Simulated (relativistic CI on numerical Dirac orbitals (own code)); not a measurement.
## Mc V: q coefficients and field-shift factors

These numbers are calculated, not measured: Dirac-Coulomb-Breit CI, separate exchange-only KLI orbitals for each configuration, valence Slater integrals scaled by 0.85, P86 correlation energy added to each configuration, derivatives by finite differences, QED left out (own radial code, finite nucleus).

CI space (outside the closed core [Rn] 5f14): 6d¹⁰7s, 6d⁹7s², 6d¹⁰7p, 6d¹⁰7d, 6d⁸7s7p², 6d⁸7s²7p, 6d⁹7s7p, 6d⁹7s6f. Levels of other configurations are missing.

With x = (α/α₀)² − 1 an excitation energy changes as ω = ω₀ + qx; K = 2q/ω₀ is the relative enhancement. Terms are leading LS components, so labels can repeat. The field-shift factor is F = δν/δ⟨r²⟩ for the transition from the lowest level.

Lowest level 6d¹⁰7s ²S1/2.

```csv
Level,ω₀ (cm⁻¹),q (cm⁻¹),K,F (GHz/fm²)
6d⁹7s² ²D5/2,38433.8,-285000,-14.8,2330
6d⁹7s² ²D3/2,76041.0,-258700,-6.8,2420
6d¹⁰7p ²P°1/2,93662.7,44710,0.955,-1550
6d⁹7s7p ⁴P°5/2,117665.6,-227700,-3.87,624
6d⁹7s7p ⁴F°7/2,128008.5,-223300,-3.49,632
6d⁹7s7p ²P°3/2,129837.3,-226900,-3.5,659
6d⁹7s7p ²F°5/2,130623.9,-222800,-3.41,634
6d⁹7s7p ⁴F°3/2,156287.7,-220300,-2.82,841
6d⁸7s²7p ⁴D°7/2,160220.5,-512800,-6.4,2940
6d⁹7s7p ⁴F°5/2,164177.3,-318400,-3.88,1560
6d⁸7s²7p ²D°3/2,164197.5,-235300,-2.87,1300
6d⁸7s²7p ²G°9/2,165289.5,-517800,-6.27,2980
6d¹⁰7p ²P°3/2,169657.2,52650,0.621,-1210
```

At this charge configurations can still be misplaced by up to about 7 % of their energy. Levels and lines within the n = 5 or 6 shells can be off by up to 10 % or somewhat more, and those that change n by about 2 %, since core polarisation is missing.
